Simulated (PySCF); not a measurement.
Bonds: In1-O2, In1-C5, In1-C9, In1-C13. O2 carries H3, H4; C5 carries H6, H7, H8; C9 carries H10, H11, H12; C13 carries H14, H15, H16.

[PySCF: PBE0-D3(BJ)/def2-SVP structure; GIAO KT2/pcSseg-1 (def2-TZVP on In) shieldings; one conformer; scalar relativity only through the core potential; gas phase; one averaged value for each set of equivalent atoms]

δ = σ(ref) − σ, references computed at the same level: TMS for ¹³C and ¹H; ¹⁷O against H2O.

| atoms | nucleus | count | δ (ppm) |
| --- | --- | --- | --- |
| C5/C9/C13 | ¹³C | 3 | ? |
| O2 | ¹⁷O | 1 | ? |
| H3/H4 | ¹H | 2 | 1.22 |
| H6/H7/H8/H10/H11/H12/H14/H15/H16 | ¹H | 9 | -0.19 |

Problem. Complete the table.

Solution. 
- C5/C9/C13: -6.2 ppm, carbon bonded to In, 3 H
- O2: 27.0 ppm, oxygen bonded to In, 2 H

In is described by an effective core potential, so it has no shielding of its own here; spin–orbit effects on the atoms bonded to it, which can be large, are absent, and the values of these neighbours are rough. OH/NH shifts are gas-phase values; hydrogen bonding in solution moves them, usually downfield. Shifts are as computed, not scaled to solution data. Of 1309 compounds with measured shifts, 239 miss one by over three times the rms of a fit or turn the order of signals round; such compounds aren't used in these exercises. Experimental scales use liquid or dissolved standards, which lie at an offset from isolated H2O (liquid H2O: subtract about 36 ppm).

Timing: the KT2/pcSseg-1 In:def2-TZVP NMR shielding run behind this (16 atoms in its input) took 25 s of wall time on one thread of Arm Neoverse V2, with a peak memory of 1 GiB. The host was shared, so the time is rough.
